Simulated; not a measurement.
Isolated molecules relaxed with PBE0-D4/def2-TZVP; ΔE leaves out vibrations. CCSD(T)/CBS adds triple-zeta CCSD(T) − MP2 to the extrapolated MP2 energy (def2 sets, frozen cores). This one scheme is used for every species. Functionals use def2-TZVPP. B3LYP here is the variant with VWN-RPA as its local correlation; programs differ in this. Each species was taken in one conformer, which may not be the lowest.

Reaction (cleavage of the Al–Al bond): `[CH3][AlH][AlH][F]` + `BO` → `B[O][AlH][CH3]` + `[F][AlH2]`

`[CH3][AlH][AlH][F]`:

```xyz
9

C    -0.624   -0.629    1.536
Al    0.237   -0.724   -0.220
Al    0.673    1.351   -1.722
F    -0.578    1.797   -2.722
H    -1.444   -1.352    1.599
H     0.096   -0.913    2.312
H    -1.019    0.357    1.791
H     0.700   -2.168   -0.724
H     1.960    2.281   -1.849
```

`BO`:

Cartesian coordinates in Å:
```
B 0.219 0.358 -0.030
O -0.427 -0.644 0.598
H 0.692 1.212 0.662
H 0.304 0.377 -1.228
H -0.788 -1.302 -0.002
```

`B[O][AlH][CH3]`:

Cartesian coordinates in Å:
```
B 1.445 -0.889 1.724
O 0.958 -0.359 0.605
Al 0.340 0.317 -0.816
C -1.575 0.580 -0.976
H 1.760 -0.169 2.638
H 1.565 -2.085 1.814
H 1.409 0.685 -1.920
H -2.119 0.233 -0.095
H -1.970 0.050 -1.849
H -1.812 1.639 -1.124
```

`[F][AlH2]`:

Z-matrix (Å, degrees):
```
Al
F 1 1.650
H 1 1.576 2 117.0
H 1 1.576 2 117.0 3 -179.9
```

```json
{"level": "B3LYP-D4", "ΔE (kcal/mol)": "-35.4"}
{"level": "PBE-QIDH", "ΔE (kcal/mol)": "-33.1"}
{"level": "r2SCANh", "ΔE (kcal/mol)": "-34.6"}
{"level": "CCSD(T)/def2-TZVPP", "ΔE (kcal/mol)": "-33.8"}
```

(1) What does CCSD(T)/CBS give? (An estimate is asked.)

(2) What do rigid-rotor, harmonic-oscillator terms from PBE0-D4/def2-TZVP frequencies (298.15 K, 1 bar) make of the CCSD(T)/CBS value? (Best estimate.)

Largest T1 diagnostic among the species: 0.014.

Answers

(1) The program gave: -34.1 kcal/mol. The listed levels differ from it by -1.3, 1.0, -0.5, 0.3 kcal/mol.

(2) Computed: ΔZPE = -2.5 kcal/mol, ΔH = -36.8 kcal/mol, ΔS = -18 J/(mol·K), ΔG = -35.5 kcal/mol. Modes under 50 cm⁻¹ make the entropy rough.

In def2-TZVPP, CCSD(T) changes the Hartree–Fock value by +3.9 kcal/mol (the triples alone add +0.5 kcal/mol) and MP2 changes it by +1.1 kcal/mol. From PBE to PBE0 (25 % exact exchange), in def2-TZVPP and without D4, ΔE moves by −1.3 kcal/mol. Leaving LDA and LC-ωPBE aside and taking each functional with its dispersion term where it has one, the values, not all of them listed here, spread over 8.8 kcal/mol, from B97M-V to PBE-D4. LDA lies −1.5 kcal/mol from PBE without D4.

CCSD(T)/CBS has its own doubt, a few kJ/mol and more with outer-core shells, so smaller differences from it don't rank the levels.

Wall times of runs on species here (4 to 10 atoms): PBE-D4/def2-TZVPP single point (4 runs), 0.4 to 3.2 s each; PBE0-D4/def2-TZVPP single point (4 runs), 0.3 to 3.5 s each; B3LYP-D4/def2-TZVPP single point (4 runs), 0.45 to 6 s each; B97M-V/def2-TZVPP single point (4 runs), 0.9 to 14 s each; PBE0-D4/def2-TZVP relaxation (4 runs), 1.4 s to 5.3 min each; PBE0-D4/def2-TZVP vibrational analysis (4 runs), 3 s to 2.3 min each. They ran on 2 to 4 threads of Arm Neoverse V1 or Arm Neoverse V2 (where recorded). Some hosts were shared with other jobs. The program was a development build.
